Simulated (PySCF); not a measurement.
**CmN: energy against distance**

Set-up: basis Cm ANO-RCC-VDZP, N ANO-RCC-VDZP; spin-free X2C with a Gaussian nucleus; PySCF 2.14. Energies in eV from Cm (5f7 6d1 7s2) + N in their ground configurations at the same level. State: Ms = 3.5 determinant of mixed spin, about 7.2 electrons in the 5f shell (Mulliken).

All columns are PBE0. A positive dipole means Cm(−)N(+).

```json
{"R (Å)": "1.559", "E (eV)": "-2.847", "μ (D)": "-1.96", "Mulliken charge on Cm (basis-dependent)": "0.35", "HOMO (eV)": "-4.31", "LUMO (eV)": "-2.31", "Mayer bond order": "3.16", "⟨S²⟩": "15.86"}
{"R (Å)": "1.632", "E (eV)": "-3.595", "μ (D)": "-2.70", "Mulliken charge on Cm (basis-dependent)": "0.41", "HOMO (eV)": "-4.35", "LUMO (eV)": "-2.37", "Mayer bond order": "3.14", "⟨S²⟩": "15.89"}
{"R (Å)": "1.704", "E (eV)": "-3.986", "μ (D)": "-3.38", "Mulliken charge on Cm (basis-dependent)": "0.46", "HOMO (eV)": "-4.44", "LUMO (eV)": "-2.46", "Mayer bond order": "3.10", "⟨S²⟩": "15.95"}
{"R (Å)": "1.759", "E (eV)": "-4.113", "μ (D)": "-3.63", "Mulliken charge on Cm (basis-dependent)": "0.49", "HOMO (eV)": "-4.53", "LUMO (eV)": "-2.56", "Mayer bond order": "3.02", "⟨S²⟩": "16.05"}
{"R (Å)": "1.813", "E (eV)": "-4.148", "μ (D)": "-3.76", "Mulliken charge on Cm (basis-dependent)": "0.49", "HOMO (eV)": "-4.64", "LUMO (eV)": "-2.64", "Mayer bond order": "2.85", "⟨S²⟩": "16.23"}
{"R (Å)": "1.867", "E (eV)": "-4.117", "μ (D)": "-4.02", "Mulliken charge on Cm (basis-dependent)": "0.50", "HOMO (eV)": "-4.74", "LUMO (eV)": "-2.62", "Mayer bond order": "2.69", "⟨S²⟩": "16.38"}
{"R (Å)": "1.940", "E (eV)": "-3.983", "μ (D)": "-4.43", "Mulliken charge on Cm (basis-dependent)": "0.51", "HOMO (eV)": "-4.85", "LUMO (eV)": "-2.52", "Mayer bond order": "2.53", "⟨S²⟩": "16.50"}
{"R (Å)": "2.031", "E (eV)": "-3.694", "μ (D)": "-4.89", "Mulliken charge on Cm (basis-dependent)": "0.52", "HOMO (eV)": "-4.98", "LUMO (eV)": "-2.39", "Mayer bond order": "2.39", "⟨S²⟩": "16.61"}
{"R (Å)": "2.139", "E (eV)": "-3.223", "μ (D)": "-5.34", "Mulliken charge on Cm (basis-dependent)": "0.52", "HOMO (eV)": "-4.91", "LUMO (eV)": "-2.33", "Mayer bond order": "2.24", "⟨S²⟩": "16.73"}
```

⟨S²⟩ of the unrestricted solution departs from its pure value on part of the curve, where spin states mix. Spin–orbit coupling is left out, which matters for elements this heavy, above all for dissociation energies. The state is the lowest single determinant that the PBE0 search found; with open d or f shells the true ground state can be another one.
